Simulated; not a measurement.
`[CH3][Y]([CH3])[F]` + H₂O → `[CH3][Y]([OH])[F]` + CH₄ at 298.15 K and 1 bar (formal hydrolysis of a Y–C bond).

Program: an electronic-structure code. Geometries: PBE0-D4/def2-TZVP. ΔE: electronic, gas phase. CCSD(T)/CBS adds triple-zeta CCSD(T) − MP2 to the extrapolated MP2 energy (def2 sets, frozen cores). This one scheme is used for every species. def2 core potentials past Kr. For Y outer-core shells are correlated without core-valence functions, which leaves a few kJ/mol of doubt a bond. Each species was taken in one conformer, which may not be the lowest.

```json
{"species": "`[CH3][Y]([CH3])[F]`", "CCSD(T)/CBS energy (Eh)": "-217.82679", "H − E (kJ/mol)": "203.5", "S (J/(mol·K))": "406.8"}
{"species": "H₂O", "CCSD(T)/CBS energy (Eh)": "-76.37941", "H − E (kJ/mol)": "66.4", "S (J/(mol·K))": "188.7"}
{"species": "`[CH3][Y]([OH])[F]`", "CCSD(T)/CBS energy (Eh)": "-253.82257", "H − E (kJ/mol)": "146.8", "S (J/(mol·K))": "376.9"}
{"species": "CH₄", "CCSD(T)/CBS energy (Eh)": "-40.46206", "H − E (kJ/mol)": "127.4", "S (J/(mol·K))": "186.2"}
```

H − E and S are ideal-gas, rigid-rotor, harmonic terms from PBE0-D4/def2-TZVP, for one conformer and one mirror image of each species. 1 Eh = 2625.50 kJ/mol, R = 8.31446 J/(mol·K).

**Question.** By hand: ΔE, ΔH, ΔS and ΔG.

**Answer.** ΔE = (-253.82257) + (-40.46206) − (-217.82679) − (-76.37941) = -0.07843 Eh = -205.9 kJ/mol. Δ(H − E) = 146.8 + 127.4 − 203.5 − 66.4 = 4.3, so ΔH = -201.6 kJ/mol. ΔS = 376.9 + 186.2 − 406.8 − 188.7 = -32.4 J/(mol·K). ΔG = -201.6 − 298.15 × (-32.4)/1000 = -191.9 kJ/mol.

**Question.** By hand: the equilibrium constant, and the temperature at which ΔG would vanish if ΔH and ΔS stayed fixed.

**Answer.** log₁₀ K = −ΔG/(RT ln 10) = 33.6. ΔG = 0 at ΔH/ΔS = 6222 K, far beyond where these terms or the molecules hold.

ΔH outweighs TΔS. A doubt of 5 kJ/mol in ΔE shifts log₁₀ K by 0.9 here. Other conformers and mirror images would add mixing entropy, several J/(mol·K) or more a flexible species. Modes under 60 cm⁻¹, often nearly free rotors, make the harmonic entropy too high. These are equilibria of isolated gas molecules and say nothing of rates. Largest T1 diagnostic: 0.014 (customary marks: 0.02 for closed shells, 0.045 for open ones).

Wall-clock times of runs on species here (3 to 10 atoms): PBE0-D4/def2-TZVP relaxation (4 runs), 0.8 to 62 s each; PBE0-D4/def2-TZVP vibrational analysis (4 runs), 0.8 to 99 s each. They ran on 2 to 4 threads of Intel Xeon Platinum 8259CL (where recorded). Some hosts were shared, so the times are rough. The program was a development build.
